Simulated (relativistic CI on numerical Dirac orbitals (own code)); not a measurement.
Computed by Dirac-Coulomb-Breit CI, orbitals from a KLI potential per configuration, QED by a radiative potential, unscaled Slater integrals (own radial code, finite nucleus).

The strongest absorption lines from the ground level of an ion, among the configurations computed and to levels below about 2080 eV (vacuum wavelength in Å, gf): 9.2335 (1), 9.3338 (0.88), 9.3683 (1.3), 9.6845 (0.046), 10.059 (0.2), 21.688 (0.84), 21.891 (0.41), 23.358 (0.055).

(1) Which ion is it?
A. At LXIX
B. Pa LXXV
C. Lr LXXXVII
D. Pa LXXVII

## Answers

(1) B. Pa LXXV has 17 electrons and the ground level 3s²3p⁵ ²P°3/2; the strongest line goes to 3s²3p⁴3d ²D5/2. The pattern of lines fixes the number of electrons, and along that sequence the line energies rise steadily with the charge (about as its square where n changes within one kind of shell, about linearly where n is kept but much faster in heavy ions where fine structure, which grows about as Z⁴, sets the gap, and irregularly where shells cross), which fixes Z. Configurations outside the model, such as inner-shell arrays, can give stronger lines. At this charge energies of transitions that change n are usually good to better than 1 %, and those within a shell (Δn = 0) to a few per cent.

LS names give the leading component of a level, which can be under half, so a name can repeat, a term be missing and a line seem to break the LS rules.

Timing: the calculation behind this needed 2.1 s on one thread of Arm Neoverse N1. The host was shared with other jobs.
